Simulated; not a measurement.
`FC[SiH2][ZnH]` + `BS` → `B[S][ZnH]` + `FC[SiH3]` at 600 K and 1 bar (cleavage of the Zn–Si bond).

Calculated with an electronic-structure code (gas phase, PBE0-D4/def2-TZVP geometries, no zero-point term in ΔE). CBS: MP2 limit from def2 TZ/QZ plus the TZ coupled-cluster correction, frozen cores. This one scheme is used for every species. Scalar relativity is left out up to krypton. Each species was taken in one conformer, which may not be the lowest.

```json
{"species": "`FC[SiH2][ZnH]`", "CCSD(T)/CBS energy (Eh)": "-2208.27836", "H − E (kJ/mol)": "196.2", "S (J/(mol·K))": "433.6"}
{"species": "`BS`", "CCSD(T)/CBS energy (Eh)": "-424.38198", "H − E (kJ/mol)": "108.7", "S (J/(mol·K))": "286.1"}
{"species": "`B[S][ZnH]`", "CCSD(T)/CBS energy (Eh)": "-2202.78318", "H − E (kJ/mol)": "117.6", "S (J/(mol·K))": "366.2"}
{"species": "`FC[SiH3]`", "CCSD(T)/CBS energy (Eh)": "-429.90570", "H − E (kJ/mol)": "185.9", "S (J/(mol·K))": "352.4"}
```

H − E and S are ideal-gas, rigid-rotor, harmonic terms from PBE0-D4/def2-TZVP, for one conformer and one mirror image of each species. 1 Eh = 2625.50 kJ/mol, R = 8.31446 J/(mol·K).

Q: By hand: ΔE, ΔH, ΔS and ΔG.

A: ΔE = (-2202.78318) + (-429.90570) − (-2208.27836) − (-424.38198) = -0.02854 Eh = -74.9 kJ/mol. Δ(H − E) = 117.6 + 185.9 − 196.2 − 108.7 = -1.4, so ΔH = -76.3 kJ/mol. ΔS = 366.2 + 352.4 − 433.6 − 286.1 = -1.1 J/(mol·K). ΔG = -76.3 − 600 × (-1.1)/1000 = -75.6 kJ/mol.

Q: By hand: the equilibrium constant, and the temperature at which ΔG would vanish if ΔH and ΔS stayed fixed.

A: log₁₀ K = −ΔG/(RT ln 10) = 6.6. ΔG = 0 at ΔH/ΔS = 69364 K, far beyond where these terms or the molecules hold.

The number of gas molecules stays the same, so ΔS is small and ΔH decides. A doubt of 5 kJ/mol in ΔE shifts log₁₀ K by 0.4 here. Other conformers and mirror images would add mixing entropy, several J/(mol·K) or more a flexible species. Modes under 60 cm⁻¹, often nearly free rotors, make the harmonic entropy too high. These are equilibria of isolated gas molecules and say nothing of rates. Largest T1 diagnostic: 0.017 (customary marks: 0.02 for closed shells, 0.045 for open ones).

Wall-clock times of runs on species here (5 to 9 atoms): PBE0-D4/def2-TZVP relaxation (4 runs), 4.1 to 28 s each; PBE0-D4/def2-TZVP vibrational analysis (4 runs), 8 to 88 s each. They ran on 2 to 4 threads of AMD EPYC 7R13 or Arm Neoverse V2. The hosts were shared, and the program was a development build.
